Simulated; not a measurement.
The silver ion Ag2+, 45 electrons, occupied as [Kr] 4d9.

Method: scalar-relativistic Kohn-Sham, SCAN, spin-unpolarised, spherical densities, finite nucleus; meta-GGA in the generalised Kohn-Sham scheme; Fermi nuclear charge, rms radius 4.5454 fm; computed with a radial shooting solver on a logarithmic mesh with Libxc functionals.

Energy parts (hartree):
| part | energy |
|---|---|
| total | -5315.93931 |
| kinetic | 5522.78809 |
| electron-nucleus | -12812.31634 |
| Hartree | 2122.94995 |
| exchange-correlation | -149.36101 |

Orbitals (lengths in bohr, moments of r in powers of bohr; r(max) is where P^2 peaks; r(90%) holds 90 % of the orbital's charge):
| orbital | occ. | eigenvalue (hartree) | r(max) | r(90%) |
|---|---|---|---|---|
| 1s | 2 | -933.5072 | 0.02016 | 0.0558 |
| 2s | 2 | -138.7193 | 0.1138 | 0.208 |
| 2p | 6 | -124.3838 | 0.09118 | 0.192 |
| 3s | 2 | -26.34260 | 0.3320 | 0.541 |
| 3p | 6 | -21.59036 | 0.3256 | 0.552 |
| 3d | 10 | -14.13138 | 0.2744 | 0.547 |
| 4s | 2 | -4.42889 | 0.8247 | 1.32 |
| 4p | 6 | -3.04638 | 0.8775 | 1.47 |
| 4d | 9 | -1.06923 | 1.022 | 2.05 |

The highest occupied level is 4d at -29.095 eV. Summed over all electrons, <r^2> = 29.81 bohr^2, which gives a Langevin (diamagnetic) susceptibility term of -23.6 x 10^-6 cm^3/mol. For comparison, the ionisation energy in NIST's Atomic Spectra Database is 34.8 eV (semi-empirical). In exact Kohn-Sham theory the highest level is minus the ionisation energy, but local and semilocal functionals leave it too shallow, through self-interaction and a potential that decays too fast; potentials with the right tail come closer.

Beside tabulated values, note that spin-unpolarised runs miss the spin-polarisation part of the exchange energy of open shells.

Empty levels of this run are not shown, since the potential may be unsettled where no density lies.

The run behind this needed 0.12 s on one thread (processor not recorded).
